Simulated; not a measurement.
Question: These are the eigenvalues of the occupied orbitals of an atom or ion with whole-number occupations (hartree). All-electron calculation, Dirac Kohn-Sham, B86b exchange with PBE correlation, spin-unpolarised, spherical densities, finite nucleus; Fermi nuclear charge, rms radius of each element as measured or else 0.836 A^(1/3) + 0.57 fm. Program: a radial shooting solver on a logarithmic mesh with Libxc functionals.

orbital  eigenvalue
1s1/2     -3842.714
2s1/2     -724.8988
2p1/2     -699.4537
2p3/2     -586.3543
3s1/2     -197.0445
3p1/2     -185.3845
3p3/2     -159.5776
3d3/2     -140.6507
3d5/2     -135.2869
4s1/2     -65.15739
4p1/2     -59.93860
4p3/2     -53.26555
4d3/2     -44.80719
4d5/2     -43.54894
4f5/2     -32.46434
4f7/2     -32.14063
5s1/2     -29.34765
5p1/2     -27.20384

Which element is it, and in what charge state? The configuration may be excited. Open shells, if any, fill j = l - 1/2 first.

Answer: Z = 88, radium, charge +25: Ra25+ in [Kr] 4d10 4f14 5s2 5p1. The list shows which subshells hold electrons but not how many an open one holds; the 1s level, -3842.7 hartree, gives Z - s = 87.7 by -(Z - s)^2/2, which with screening and relativity narrows Z to a few neighbours, and the depths of the outer levels then fix element, charge and occupations together.

The run behind this took 0.18 s (wall time) on one thread (processor not recorded).
